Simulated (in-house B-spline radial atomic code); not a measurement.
## RPA and G0W0 on r2SCAN0: neutral francium

Configuration [Rn] 7s1, highest spin, mean-field start r2SCAN0. Computed with an all-electron radial atomic-structure program (B-spline basis): all electrons, scalar-relativistic (spin-free one-electron X2C), finite nucleus, each spin shell either full or empty, empty states to l = 9 with an (l + 1/2)⁻⁴ tail; G0W0 by contour deformation at full frequency.

Without the two-electron picture change, the correlation of inner shells comes somewhat too large for so heavy an element.

RPA overbinds a lone outer s electron by self-correlation, and G0W0 tends to as well.

Command:
```bash
python run_gw.py task.json out
```
Settings (radii: box in bohr, nucleus in fm):
```
Z                        87
electrons                87
configuration            [Rn] 7s1
hamiltonian              x2c
method                   r2scan0
lmax                     9
rms_radius               5.6951
spin_polarised           True
box_radius               40
intervals                72
ion_configuration        [Xe] 4f14 5d10 6s2 6p6
```

Time taken, with all properties: 14 s on 1 thread of Intel(R) Xeon(R) Platinum 8488C (shared host).

Energies (hartree):

```tsv
term	value
mean-field total	-24264.92213
Hartree-Fock functional on these orbitals	-24258.57929
direct second order	-8.5536
second-order exchange	2.1123
SOSEX correction	1.9985
```

(1) What is the RPA correlation energy, and what remains with SOSEX?

Quasi-particle levels (eV):

```csv
level,occupied,mean field,Σx - vxc,Σc,QP weight,G0W0
7s up,yes,-2.826,-0.75,?,?,?
7s down,no,-3.217,8.50,0.02,0.982,5.297
```

G0W0 = mean field + (Σx - vxc) + Σc, with Σc (partial-wave tail included) taken at the quasi-particle energy. Only the outer levels were computed. Levels of low weight are left out. An empty level above zero is unbound and depends on the box.

(2) Where does G0W0 put 7s up?

(3) What does it cost to remove one electron (to [Xe] 4f14 5d10 6s2 6p6) by differences of total energies, each species on its own start (correlation terms add to the Hartree-Fock functional)?

Results:

(1) RPA gives -7.5743 hartree (-2.37 eV per electron); RPA + SOSEX gives -5.5758, and the second-order doubles -6.4412 hartree (no singles). RPA lacks exchange-type terms and so overcorrelates at short range.

(2) At -4.281 eV, with Σc = -0.71 eV and a quasi-particle weight of 0.864. The tabulated removal energy is 4.073 eV (NIST, measured); the calculation leaves out spin-orbit coupling, Breit and QED terms, and what these don't explain is the method's own error.

(3) r2SCAN0 3.956 eV, Hartree-Fock functional 3.546 eV, + RPA 4.295 eV, + RPA + SOSEX 3.962 eV, + second order 4.316 eV. Tabulated: 4.073 eV (NIST, measured); the calculation leaves out spin-orbit coupling, Breit and QED terms, and what these don't explain is the method's own error.
